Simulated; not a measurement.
`C[CH](Cl)[GeH3]` + `CS[SiH2]O` → `O[SiH2][S][GeH3]` + `CC(C)Cl`  (formal exchange of groups at a Ge–C bond)

Program: an electronic-structure code. Geometries: PBE0-D4/def2-TZVP. ΔE: electronic, gas phase. CBS: MP2 limit from def2 TZ/QZ plus the TZ coupled-cluster correction, frozen cores. DFT in def2-TZVPP. B3LYP here is the variant with VWN-RPA as its local correlation; programs differ in this. For Ge outer-core shells are correlated without core-valence functions, which leaves a few kJ/mol of doubt a bond. Scalar relativity is left out up to krypton. One conformer a species, not always the lowest.

```csv
level,ΔE (kJ/mol),difference from CCSD(T)/CBS
PBE-D4,-91.5,1.9
r2SCAN-D4,-97.3,-3.9
PBE0-D4,-96.9,-3.5
B3LYP-D4,-93.5,-0.1
ωB97X-V,-94.9,-1.5
ωB97M-V,-95.4,-2.0
B2PLYP,-94.9,-1.5
PBE,-91.4,2.0
r2SCAN,-97.3,-3.9
PBE0,-96.9,-3.5
B3LYP,-93.5,-0.1
HF/def2-TZVPP,-105.7,-12.3
MP2/def2-TZVPP,-96.9,-3.5
SCS-MP2/def2-TZVPP,-95.7,-2.3
CCSD/def2-TZVPP,-96.2,-2.8
CCSD(T)/def2-TZVPP,-95.2,-1.8
HF/def2-QZVPP,-105.8,-12.4
MP2/def2-QZVPP,-95.9,-2.5
SCS-MP2/def2-QZVPP,-95.0,-1.6
HF/CBS(def2),-105.8,-12.4
MP2/CBS(def2),-95.1,-1.7
CCSD/CBS(def2),-94.5,-1.1
CCSD(T)/CBS,-93.4,0
```

Largest T1 diagnostic among the species: 0.012.

From PBE to PBE0 (25 % exact exchange), in def2-TZVPP and without D4, ΔE moves by −5.4 kJ/mol. In def2-TZVPP, CCSD(T) changes the Hartree–Fock value by +10.5 kJ/mol (the triples alone add +1.0 kJ/mol) and MP2 changes it by +8.9 kJ/mol.

CCSD(T)/CBS has its own doubt, a few kJ/mol and more with outer-core shells, so smaller differences from it don't rank the levels.

Wall times of runs on species here (10 to 11 atoms): PBE-D4/def2-TZVPP single point (4 runs), 1 to 3.8 s each on 2 to 4 threads; r2SCAN-D4/def2-TZVPP single point (4 runs), 1.6 to 7.5 s each on 2 to 4 threads; PBE0-D4/def2-TZVP relaxation (4 runs), 18 to 52 s each on 2 to 4 threads; PBE0-D4/def2-TZVP vibrational analysis (2 runs), 3 to 3.4 min each on 2 threads. They ran on various AMD EPYC and Arm Neoverse processors. The hosts were shared, so the times are rough. The program was a development build.
